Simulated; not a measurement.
`[SiH3][AlH][CH2]CCl` + NH₃ → `[NH2][AlH][SiH3]` + `CCCl`  (ligand exchange at the Al–C bond)

Calculated with an electronic-structure code (gas phase, PBE0-D4/def2-TZVP geometries, no zero-point term in ΔE). CCSD(T)/CBS adds triple-zeta CCSD(T) − MP2 to the extrapolated MP2 energy (def2 sets, frozen cores). This one scheme is used for every species. DFT in def2-TZVPP. B3LYP here is the variant with VWN-RPA as its local correlation; programs differ in this. Each species was taken in one conformer, which may not be the lowest.

(1) Is it downhill or uphill in electronic energy at CCSD(T)/CBS, and by how much? (An estimate is asked.)

(2) What do these levels give: PBE-D4, B3LYP-D4, ωB97M-V, PBE, r2SCAN, B3LYP, HF/def2-TZVPP, MP2/def2-TZVPP, CCSD(T)/def2-TZVPP, MP2/def2-QZVPP, HF/CBS(def2), CCSD/CBS(def2)? (Best estimate.)

Largest T1 diagnostic among the species: 0.013.

Answers

(1) The calculation gave: Downhill: ΔE = -108.9 kJ/mol.

(2) Computed: PBE-D4 -102.2, B3LYP-D4 -110.8, ωB97M-V -109.2, PBE -106.0, r2SCAN -111.6, B3LYP -116.7, HF/def2-TZVPP -123.8, MP2/def2-TZVPP -110.9, CCSD(T)/def2-TZVPP -110.0, MP2/def2-QZVPP -110.5, HF/CBS(def2) -124.2, CCSD/CBS(def2) -111.2 kJ/mol.

The D4 term adds +6.0 kJ/mol with B3LYP and +3.7 kJ/mol with PBE0; it sums over pairs of atoms, weighted by their polarisabilities, and B3LYP, whose exchange is more repulsive, gets the larger term. In def2-TZVPP, CCSD(T) changes the Hartree–Fock value by +13.8 kJ/mol (the triples alone add +2.2 kJ/mol) and MP2 changes it by +12.9 kJ/mol.

Wall-clock times of runs on species here (4 to 13 atoms): PBE-D4/def2-TZVPP single point (4 runs), 1.1 to 3.6 s each on 2 to 4 threads; B97M-V/def2-TZVPP single point (3 runs), 1.2 to 7.5 s each on 2 threads; MP2/def2-QZVPP single point (3 runs), 12 to 37 s each on 2 to 4 threads; PBE0-D4/def2-TZVP vibrational analysis (3 runs), 7.5 to 72 s each on 2 threads. They ran on various AMD EPYC and Arm Neoverse processors. The hosts were shared, so the times are rough. The program was a development build.
